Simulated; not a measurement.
A set of 12 reactions (carbene extrusion), with CCSD(T)/CBS values in kJ/mol:

```tsv
reaction	ΔE
`C[SiH2]N` → `[CH2]` (triplet) + `N[SiH3]`	480.8
`F[CH2][GeH3]` → `[CH2]` (triplet) + `[F][GeH3]`	299.5
`C[SiH2]SSC` → `[CH2]` (triplet) + `C[SiH2]SS`	441.1
`C/C(O)=C(\C)Cl` → `[CH2]` (triplet) + `C/C(O)=C/Cl`	445.1
`C#COCF` → `C#CO` + `[CH]F`	342.2
`FC[C@@H]1O[C@H]1F` → `F[C@@H]1O[C@H]1F` + `[CH2]` (triplet)	421.1
`NCC(N)N` → `[CH2]` (triplet) + `NC(N)N`	423.3
`N[SiH](F)CO` → `[CH2]` (triplet) + `N[SiH](O)F`	251.4
`C[CH2][Cd][OH]` → `[CH2]` (triplet) + `[CH3][Cd][OH]`	417.9
`BO[SiH](C)Br` → `BO[SiH2]Br` + `[CH2]` (triplet)	493.5
`O[SiH2]SC[SiH3]` → `[CH2]` (triplet) + `O[SiH2]S[SiH3]`	349.7
`CCCCC(C)CC` → `CCCCCCC` + `[CH2]` (triplet)	438.5
```

Calculated with an electronic-structure code (gas phase, PBE0-D4/def2-TZVP geometries, no zero-point term in ΔE). CCSD(T)/CBS adds triple-zeta CCSD(T) − MP2 to the extrapolated MP2 energy (def2 sets, frozen cores). This one scheme is used for every species. Double bonds are as drawn, so ΔE can hold a change between cis and trans. Functionals use def2-TZVPP. Triplets are unrestricted, without spin–orbit coupling. def2 core potentials past Kr. For Br, Cd, Ge outer-core shells are correlated without core-valence functions, which leaves a few kJ/mol of doubt a bond. Scalar relativity is left out up to krypton. Each species was taken in one conformer, which may not be the lowest.

Q: Give the mean, mean absolute and largest difference (level minus CCSD(T)/CBS, kJ/mol) for: PBE-D4, r2SCAN-D4, ωB97X-V, PBE, r2SCAN, SCS-MP2/def2-TZVPP, CCSD/def2-TZVPP, CCSD(T)/def2-TZVPP, HF/def2-QZVPP, MP2/def2-QZVPP, SCS-MP2/def2-QZVPP, HF/CBS(def2), MP2/CBS(def2), CCSD/CBS(def2). (An estimate is asked.)

A: the program gave:
```tsv
level	mean	mean absolute	largest
PBE-D4	8.8	8.9	22.3
r2SCAN-D4	-19.0	23.1	-28.4
ωB97X-V	10.2	10.2	19.5
PBE	1.8	5.1	15.8
r2SCAN	-20.9	24.9	-29.9
SCS-MP2/def2-TZVPP	0.9	2.4	8.2
CCSD/def2-TZVPP	-22.2	22.2	-27.0
CCSD(T)/def2-TZVPP	-11.0	11.0	-13.8
HF/def2-QZVPP	-143.0	143.0	-161.9
MP2/def2-QZVPP	8.4	8.8	24.3
SCS-MP2/def2-QZVPP	8.3	8.3	11.0
HF/CBS(def2)	-143.1	143.1	-161.9
MP2/CBS(def2)	13.2	13.2	25.3
CCSD/CBS(def2)	-11.1	11.1	-13.2
```

The largest T1 diagnostic in the set is 0.018, for `[CH]F` (customary mark 0.02).

CCSD(T)/CBS is a level of theory with its own doubt, and the functionals carry their triple-zeta basis error, so these figures describe this set and don't rank the functionals.

Wall times of runs on species here (3 to 26 atoms): PBE0-D4/def2-TZVPP single point (26 runs), 0.45 to 8.5 s each on 2 to 6 threads, plus one NVIDIA H100 GPU for 4 of the runs; wB97X-V/def2-TZVPP single point (26 runs), 0.96 to 15 s each on 2 to 6 threads, plus one NVIDIA H100 GPU for 4 of the runs; MP2/def2-QZVPP single point (21 runs), 5 to 57 s each on 2 to 6 threads, plus one NVIDIA H100 GPU for 4 of the runs; PBE0-D4/def2-TZVP vibrational analysis (18 runs), 1.9 s to 3.6 min each on 2 to 4 threads, plus one NVIDIA H100 GPU for one of the runs. They ran on various AMD EPYC, Arm Neoverse and Intel Xeon processors (where recorded). Some hosts and some GPUs were shared, and the program was a development build.
